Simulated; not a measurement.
One start relaxed at several levels (unnamed code in def2-TZVP with def2 ECPs; PBE unrestricted, r2SCAN unrestricted, B3LYP (VWN5) unrestricted, PBE0 unrestricted): HfCl4, multiplicity 1.

```xyz
5

Hf     0.0095     0.0035    -0.0376
Cl     1.8105    -0.5885    -1.1998
Cl     0.6487     0.4862     2.1092
Cl    -0.9949     1.8075    -0.9117
Cl    -1.4738    -1.7086     0.0400
```
Charge 0, spin multiplicity 1.

Bonds are judged by distance (1.2 times the sum of covalent radii, 1.32 for bridging hydrogen, 1.5 where pieces are held stiffly; atoms across a flat four-ring of two O, N, S or halogen bridges, and doubly bridged s-block atoms, are not joined).

```csv
level,first stationary point,lowering from it (kcal/mol),final structure,point group,Cl–Hf bonds (Å),lowest mode (cm⁻¹),"rough cost (core-s, shared machine)"
PBE,minimum,0.0,"same bonds, tetrahedral",Td,2.331,98,200
r2SCAN,minimum,0.0,"same bonds, tetrahedral",Td,2.325,100,400
B3LYP (VWN5),minimum,0.0,"same bonds, tetrahedral",Td,2.337,100,300
PBE0,minimum,0.0,"same bonds, tetrahedral",Td,2.319,99,400
```

No other multiplicity that converged ends lower. At the end point <S²> = 0.00. Spin–orbit coupling is left out, which matters for heavy atoms.
